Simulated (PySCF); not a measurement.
**Radial density of Pu⁸⁶⁺ (plutonium, charge +86)**

BLYP, [He] 2s2 2p4, high-spin 3P determinant. Computed with PySCF 2.14 in an even-tempered Gaussian basis (17 s from 73 bohr⁻², ratio 2.2; 10 p from 95 bohr⁻², ratio 2.2; 5 d from 360 bohr⁻², ratio 2.4; 5 f from 540 bohr⁻², ratio 2.4; 4 g from 820 bohr⁻², ratio 2.4), with the non-relativistic Hamiltonian (point nucleus).

| r (bohr) | 4πr²ρ (e/bohr) | 4πr²(ρα − ρβ) |
| --- | --- | --- |
| 0.000273 | 0.5220 | 0.0000 |
| 0.000460 | 1.426 | -0.0001 |
| 0.000773 | 3.803 | -0.0001 |
| 0.00130 | 9.744 | 0.0007 |
| 0.00219 | 23.33 | 0.0086 |
| 0.00368 | 49.85 | 0.0674 |
| 0.00619 | 88.08 | 0.4413 |
| 0.0104 | 114.2 | 2.4092 |
| 0.0175 | 97.24 | 10.0084 |
| 0.0295 | 82.24 | 26.7193 |
| 0.0495 | 102.3 | 34.2437 |
| 0.0833 | 46.24 | 12.8638 |
| 0.140 | 2.504 | 0.6186 |
| 0.236 | 0.005011 | 0.0011 |

A non-relativistic calculation at this Z misses sizeable relativistic shifts. Spin-orbit coupling is strong in this species (close to jj coupling), so the high-spin LS determinant is a model state, not a physical level.
